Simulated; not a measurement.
```yaml
crystal:
  periodic: [false, false, false]
  atoms:
    - {symbol: F, position_ang: [2.005703, 0.744423, 1.535058]}
    - {symbol: C, position_ang: [0.687487, 0.669136, 1.319949]}
    - {symbol: C, position_ang: [0.152584, 0.116936, 0.240018]}
    - {symbol: Si, position_ang: [-1.704555, 0.116875, 0.141157]}
    - {symbol: Si, position_ang: [1.171067, -0.634021, -1.131655]}
    - {symbol: H, position_ang: [0.145368, 1.119833, 2.148066]}
    - {symbol: H, position_ang: [-2.216819, -1.274850, 0.038422]}
    - {symbol: H, position_ang: [-2.159580, 0.862166, -1.061823]}
    - {symbol: H, position_ang: [-2.260960, 0.759978, 1.361906]}
    - {symbol: H, position_ang: [0.823317, -2.074702, -1.251515]}
    - {symbol: H, position_ang: [0.806548, 0.030890, -2.410710]}
    - {symbol: H, position_ang: [2.626939, -0.491963, -0.894873]}
basis:
  gaussian: {orbitals: def2-mTZVPP}
hamiltonian: {xc: {name: HF}}
correlation: {method: mp2, frozen_orbitals: {F: 9}}
```

```sh
$ dft run in.yaml --threads 4 --pin off --events-out ev --progress --plain --max-ram 10444MiB
```

Problem. How does the program answer? (Best estimate.)

Solution. Computed: The program refused the input.
```
Functional definition: HF
Error: "frozen_orbitals" has no count for C
```
